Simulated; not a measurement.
The program was given this input:
Input:
```yaml
crystal:
  periodic: [false, false, false]
  atoms:
    - {symbol: P, position_ang: [-0.00000000, -0.00000000, -0.99122351]}
    - {symbol: P, position_ang: [0.00000000, 0.00000000, 0.99122351]}
basis:
  gaussian:
    orbitals: cc-pVDZ
hamiltonian:
  xc: {name: PBE-QIDH}
total_charge: -1
magnetization: {spin_polarized: true, initial_magnetization: 1}
```

What does this run give for the MP2 correlation energy, total energy, SCF-reference <S^2>, number of basis functions?


```json
{
  "MP2 correlation energy": "-0.2538 Eh",
  "total_energy": "-682.2432 Eh",
  "SCF-reference <S^2>": "0.831",
  "number_of_basis_functions": "36"
}
```

A gas-phase anion may not be bound at this level; its values then depend on the basis.
